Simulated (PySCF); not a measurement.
Dipole moment and polarisability of `CO[C@@H]1C[C@@H](F)[C@H]2O[C@H]21`

C₆H₉FO₂.
Atom-mapped SMILES: `[CH3:1][O:2][C@@H:3]1[CH2:4][C@@H:5]([F:6])[C@H:7]2[O:8][C@@H:9]12` (hydrogens: H10, H11, H12 on C1; H13 on C3; H14, H15 on C4; H16 on C5; H17 on C7; H18 on C9)

Structure used (GFN2-xTB), in Å, numbered top down from 1:
```
atom  x, y, z in Å
C1     2.5313   -0.4630    0.3081
O2     1.2613   -0.8363   -0.1725
C3     0.4275    0.2509   -0.5062
C4    -0.3203    0.8449    0.7057
C5    -1.6020    0.0132    0.8421
F6    -2.6153    0.7468    1.4128
C7    -1.9178   -0.4188   -0.5769
O8    -1.7667    0.5825   -1.5420
C9    -0.6977   -0.2934   -1.3761
H10    3.0831    0.1147   -0.4430
H11    2.4648    0.1279    1.2277
H12    3.0608   -1.3905    0.5148
H13    1.0089    1.0213   -1.0340
H14    0.2818    0.8143    1.6112
H15   -0.6030    1.8765    0.4968
H16   -1.4669   -0.8711    1.4767
H17   -2.6842   -1.1594   -0.7599
H18   -0.4543   -0.9540   -2.1969
```

Level: PBE0/def2-SVPD (PySCF), static field, nuclei fixed, core orbitals frozen in the response. The polarisability tensor in these axes (au):

```
x   85.38 -1.20 -0.54
y   -1.20 66.32  1.48
z   -0.54  1.48 71.30
```

Give the principal values, the mean and the anisotropy Δα = √{½[(α1 − α2)² + (α2 − α3)² + (α1 − α3)²]}.

Principal values 65.86, 71.65 and 85.49 au; mean 74.33 au = 11.02 Å³ = 12.26 × 10⁻⁴⁰ C²·m²/J; Δα = 17.47 au (23 % of the mean).

What is the dipole moment, and where does it point?

(2.73, -1.00, 0.24) D, 2.92 D in size, pointing from the negative to the positive side. Measured along this direction, the outermost atoms are F6 at the negative end and H12 at the positive end.

Estimate the molar refractivity from the static electronic polarisability.

Lorentz–Lorenz: R = (4π/3)N_A α = 2.5225 cm³/(mol·Å³) × 11.02 Å³ = 27.8 cm³/mol, in the limit of long wavelengths.

In a dilute gas of rigid molecules at 250 K, how does the orientational term μ²/3kT compare with the electronic polarisability?

In Gaussian units μ²/3kT = 82.32 Å³ against 11.02 Å³, a ratio of 7.47; the Debye molar polarisation (4π/3)N_A(α + μ²/3kT) is 235.4 cm³/mol, leaving out the vibrational part.

Find the Langevin capture rate constant for H3+ (3.023 u) meeting this molecule (132.059 u), k = 2.342 × 10⁻⁹ cm³/s × √(α in Å³ / reduced mass in u).

The reduced mass is 2.96 u, so k = 4.52 × 10⁻⁹ cm³/s. The formula leaves out the permanent dipole, which adds to the capture rate.

Form Σ f/ω² (atomic units) for the 6 lowest TDDFT singlets, given as eV and f, and set it beside the mean polarisability, which is this sum over all singlets: 7.20, 0.0123; 7.66, 0.0073; 7.74, 0.0055; 7.84, 0.0088; 7.91, 0.0107; 8.01, 0.0096.

They add up to 0.68 au, 0.9 % of the 74.33 au; the largest single term is 0.18 au, from the state at 7.20 eV. Terms in order: 0.18, 0.09, 0.07, 0.11, 0.13, 0.11 au. Higher excitations give the rest. The strengths listed sum to 0.054.

The structure is a single GFN2-xTB conformer in the gas phase; no vibrational or solvent corrections.

Timing: the TDDFT PBE0/def2-SVPD run behind this (18 atoms in its input) took 59 s (wall time) on one thread of Arm Neoverse V1, with a peak memory of 1 GiB. The host was shared, so the time is rough.
